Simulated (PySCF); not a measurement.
Values are calculated unless marked as measured or tabulated.
**GaH4O4(-)**

GaH4O4(-) is a small molecule, charge -1, singlet. The structure, one conformer, was relaxed in the gas phase by PBE0-D3(BJ)/def2-SVP. No frequency run checks that it is a minimum.

SMILES: [OH][Ga-]([OH])([OH])[OH]

Coordinates in Å:
```
O1     -1.438   -0.703   -1.024
Ga2    -0.018   -0.061   -0.023
O3     -0.166   -0.198    1.818
O4      0.092    1.750   -0.395
O5      1.443   -1.097   -0.491
H6     -1.994    0.062   -1.196
H7      0.290   -1.015    2.045
H8      0.435    2.152    0.409
H9      1.224   -1.464   -1.354
```

Shieldings: GIAO PBE0/aug-pcSseg-2.  Core levels by delta-SCF with SCAN, aug-pcX-2 on the ionised atom and aug-pcseg-1 elsewhere, spin-free X2C; from the vacuum level, for chosen atoms.

Task: Give the shieldings and core levels atom by atom.

Result: 
```csv
atoms,bonded to,σ (ppm),δ (ppm),core level (eV)
O1 O3 O4 O5,1 Ga + 1 H,315.8,-,1s 532.36
Ga2,4 O,1513.5,-,-
H6 H7 H8 H9,1 O,32.84,-,-
```

Values are those of this one static structure; atoms that internal rotation interchanges would show their mean in an NMR spectrum.

Task: By CAM-B3LYP/def2-SVPD (TDDFT singlets, Tamm-Dancoff triplets, ionisation by delta-SCF), where does absorption start, and what does vertical ionisation take?

Result: The lowest singlet lies at 5.96 eV (f 0.036), the strongest of the first 6 at 6.11 eV (f 0.179), the lowest triplet at 5.73 eV; vertical ionisation takes 5.70 eV.

Shieldings and excitations lack spin-orbit coupling, which matters at and next to atoms heavier than Zn. Excited states of gas-phase anions may lie above the detachment limit and hang on the basis.

Timing: 3 timed runs behind this (inputs of 9 atoms) took 9.8 to 94 s of wall time each, on one thread of Arm Neoverse V2. Of these: PBE0/aug-pcSseg-2 NMR shielding, 61 s; TDDFT CAM-B3LYP/def2-SVPD, 94 s. The times give a sense of scale, and aren't a controlled comparison. The hosts were shared, so the times are rough.
